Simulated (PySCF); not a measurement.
C₃H₉NOSi, SMILES C/C=C/[Si@@H](N)O. Heavy atoms are numbered as in [CH3:1]/[CH:2]=[CH:3]/[Si@@H:4]([NH2:5])[OH:6]. Hydrogens are named by the atom that carries them.

Geometry: ωB97X-D3(BJ)/def2-SVP. The structure was generated by enumeration; whether it is a known compound was not checked. The values are those of a single conformer.

The numbers are results of PBE/def2-TZVP run with PySCF, not measurements.

Atomic charges (e), one atom of each kind:

| atom | Löwdin | Mulliken | IAO | meta-Löwdin |
|---|---|---|---|---|
| C1 (CH3) | -0.30 | -0.32 | -0.44 | -0.35 |
| C2 (CH) | -0.20 | -0.08 | -0.10 | -0.07 |
| C3 (CH) | -0.28 | -0.26 | -0.49 | -0.41 |
| Si4 (SiH) | 0.02 | 0.48 | 1.18 | 1.01 |
| N5 (NH2) | -0.24 | -0.58 | -0.84 | ? |
| O6 (OH) | -0.12 | -0.49 | -0.80 | ? |
| H on C1 | 0.13 | 0.12 | 0.16 | 0.13 |
| H on C2 | 0.14 | 0.11 | 0.14 | 0.11 |
| H on C3 | 0.14 | 0.10 | 0.15 | ? |
| H on Si4 | -0.04 | -0.07 | -0.17 | ? |
| H on N5 | 0.16 | 0.23 | 0.27 | ? |
| H on O6 | 0.17 | 0.30 | 0.36 | ? |

Task: Fill in the missing entries. (Estimate from the structure and the level; the computed values follow.)

Result: 
- N5 (NH2), meta-Löwdin: -0.72
- O6 (OH), meta-Löwdin: -0.75
- H on C3, meta-Löwdin: 0.12
- H on Si4, meta-Löwdin: -0.14
- H on N5, meta-Löwdin: 0.24
- H on O6, meta-Löwdin: 0.34

Computed Mayer and Wiberg (Löwdin basis) orders of the bonds:
```
bond    Mayer  Wiberg
------  -----  ------
C1–C2    0.99    1.32
C2–C3    1.87    2.06
C3–Si4   0.98    1.09
Si4–N5   1.23    1.55
Si4–O6   1.17    1.62
```
